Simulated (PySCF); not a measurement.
The bridging unit E of a benzo-fused heterole is swapped. Gas-phase values, no solvent. Strings in code marks are SMILES.

These are PySCF with PBE0-D3(BJ)/def2-TZVP // PBE0-D3(BJ)/def2-SVP values and carry that method's errors. All candidates: neutral, multiplicity 1. Excitations are Tamm–Dancoff values on a coarser integration grid. The basis has no diffuse functions, so Rydberg states are missing or too high.

* **adiabatic ionisation energy (no zero-point term)**: 8.09 eV
* **HOMO**: -6.62 eV
* **T1 excitation (TDA)**: 2.95 eV

Name which member has these values.
(A) `C1=Cc2ccccc2[SiH2]1`
(B) `O=S1(=O)C=Cc2ccccc21`
(C) `c1ccc2[se]ccc2c1`
(D) `CB1C=Cc2ccccc21`

A, `C1=Cc2ccccc2[SiH2]1`. The others give `c1ccc2[se]ccc2c1`: 7.86 eV, -6.23 eV, 3.31 eV; `O=S1(=O)C=Cc2ccccc21`: 8.86 eV, -7.36 eV, 2.91 eV; `CB1C=Cc2ccccc21`: 7.89 eV, -6.38 eV, 2.07 eV
